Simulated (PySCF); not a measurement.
A species of formula C5H6F2 has this rotational fingerprint, computed with PBE0-D3(BJ)/def2-SVP geometry optimisation, gas phase in PySCF:

* Rotational constants: A = 5111, B = 1708, C = 1612 MHz
* Dipole components: |μa| = 1.13 D, |μb| = 1.08 D, |μc| = 0.95 D
* Inertial defect: -81.11 u·Å²
* κ: -0.94

Problem. Which candidate fits, each taken in the one conformer that was computed?
A. `[CH2:1]=[C:2]([F:3])[CH2:4][C:5](=[CH2:6])[F:7]` with C1–C2–C4–C5 121°, C2–C4–C5–C6 121°
B. `[CH2:1]=[CH:2]/[CH:3]=[CH:4]/[CH:5]([F:6])[F:7]` with C1–C2–C3–C4 180°, C3–C4–C5–F6 -127°
C. `[CH2:1]=[C:2]=[CH:3][C:4]([CH3:5])([F:6])[F:7]` with C2–C3–C4–C5 115°
D. `[F:1][CH:2]([F:3])[C@H:4]1[CH:5]=[CH:6][CH2:7]1` with F1–C2–C4–C5 -172°
E. `[CH2:1]=[CH:2][C@@H:3]1[CH2:4][C:5]1([F:6])[F:7]` with C1–C2–C3–C4 -142° (1,1-difluoro-2-vinylcyclopropane)

Solution. E. It is C=C[C@@H]1CC1(F)F, a near-prolate asymmetric top, point group C1. The candidates at the same level (rigid rotor, commonest isotopes):

```csv
SMILES,A (MHz),B (MHz),C (MHz),μa (D),μb (D),μc (D),Δ (u·Å²),point group,rotor
C=C(F)CC(=C)F,4698,1767,1568,0.00,0.00,1.79,-71.29,C2,asymmetric top
FC(F)[C@H]1C=CC1,5388,1981,1551,2.12,0.19,0.45,-23.00,C1,asymmetric top
C=C/C=C/C(F)F,7586,1149,1040,1.65,0.56,1.27,-20.17,C1,near-prolate asymmetric top
C=C=CC(C)(F)F,4978,1634,1629,0.84,0.03,1.95,-100.55,C1,–
C=C[C@@H]1CC1(F)F,5111,1708,1612,1.13,1.08,0.95,-81.11,C1,near-prolate asymmetric top
```

`FC(F)[C@H]1C=CC1` has B 16 % too high; `C=C(F)CC(=C)F` has A 8 % too low; `C=C=CC(C)(F)F` has B 4 % too low; `C=C/C=C/C(F)F` has A 48 % too high. No structure here is proved a minimum.

Timing: 5 timed runs behind this (PBE0-D3(BJ)/def2-SVP geometry optimisation; inputs of 13 atoms) needed 39 s to 1.8 min of wall time each (median 52 s), on one thread of Arm Neoverse N1 or Arm Neoverse V2 (where recorded). Some hosts were shared, so the times are rough.
